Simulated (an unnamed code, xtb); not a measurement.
# Relative energy of two structures of C2H8AlFGe

We compare a, `[CH3][AlH][C@@H](F)[GeH3]`, a singlet, with b, a singlet given by its coordinates. Both are isolated molecules in the gas phase, relaxed with PBE-D3(BJ)/def2-SVP; the shapes shown needn't be the lowest conformers.

a (Å):

```xyz
13

C    -2.5587   -0.1438    0.3369
C     0.7717   -0.5957   -0.2671
Al   -0.7223   -0.2766    1.0074
F     0.2778   -0.9401   -1.5509
Ge    1.8794    1.0488   -0.4945
H    -2.6118   -0.3558   -0.7499
H    -3.2393   -0.8475    0.8623
H    -2.9700    0.8743    0.5099
H    -0.3292   -0.0471    2.5466
H     1.4824   -1.3899    0.0643
H     2.6572    1.3558    0.8140
H     0.9560    2.2563   -0.8217
H     2.8676    0.8554   -1.6738
```

b (Å):

```csv
atom,x (Å),y (Å),z (Å)
C,-0.5922,1.5071,0.5415
C,-1.5880,-1.3422,2.0976
Al,-0.9296,-0.4256,0.4770
F,-0.0551,-1.3398,2.0543
Ge,-0.6457,-1.8593,-1.5230
H,0.3652,1.7783,0.0496
H,-0.5636,1.8890,1.5831
H,-1.3939,2.0615,0.0070
H,-0.6992,-3.3799,-1.1881
H,-1.7692,-1.6232,-2.5781
H,0.6927,-1.6316,-2.2863
H,-1.8743,-2.4101,2.1362
H,-1.8480,-0.8257,3.0416
```

Close contacts (Å): C1–Al3 1.96, C2–Al3 1.97, C2–F4 1.53, Al3–F4 2.02, Al3–Ge5 2.48, C1–H6 1.11, C1–H7 1.11, C1–H8 1.11, C2–H12 1.11, C2–H13 1.11, Ge5–H9 1.56, Ge5–H10 1.56, Ge5–H11 1.56.

**Question.** Which of the two would you expect CCSD(T)/def2-SVP + ΔMP2/def2-TZVPP electronic energies to favour?

**Answer.** Structure b; the calculation gives E(b) − E(a) = −0.555 eV.

How the difference moves with the method:

```csv
level,geometry,E(b) − E(a) (eV),departure from the last row (eV),"job, with rough time for the two"
PBE-D3(BJ)/def2-SVP,PBE-D3(BJ)/def2-SVP,−0.592,−0.036,"optimisation, 81 s"
HF/def2-SVP,PBE-D3(BJ)/def2-SVP,−0.483,+0.073,part of the CCSD(T) run
MP2/def2-SVP,PBE-D3(BJ)/def2-SVP,−0.540,+0.015,part of the CCSD(T) run
CCSD(T)/def2-SVP,PBE-D3(BJ)/def2-SVP,−0.580,−0.025,single point
CCSD(T)/def2-SVP + ΔMP2/def2-TZVPP,PBE-D3(BJ)/def2-SVP,−0.555,,"single point, 65 s"
```

The levels shown agree on the order. The largest departure from CCSD(T)/def2-SVP + ΔMP2/def2-TZVPP is that of HF/def2-SVP, 0.073 eV. Levels run at GFN2-xTB geometries aren't shown. The last row adds to CCSD(T) the change of the MP2 difference between the two basis sets, here +0.025 eV.

With thermal terms from frequencies at re-optimised GFN2-xTB minima (ideal gas, soft modes damped towards free rotors, one conformer each, 298.15 K, 1 atm): the zero-point term adds +0.068 eV; ΔH is −0.465 and ΔG −0.531 eV.

The correlated steps freeze 17 core orbitals; the filled d shell of Ge is correlated, in a basis made for valence electrons. Mirror images aren't counted in ΔG. Programs: unnamed code, xtb 6.7.1; the last row on 2 threads of Intel(R) Xeon(R) Platinum 8375C CPU @ 2.90GHz (Ice Lake) on a shared host.

Wall-clock times with 13 atoms in the input: unnamed code (9 runs), 0.36 to 68 s each. They ran on 2 threads of Intel Xeon Platinum 8375C (Ice Lake). Each time covers all that its run computed. The machines were shared, and the unnamed code was a development build.
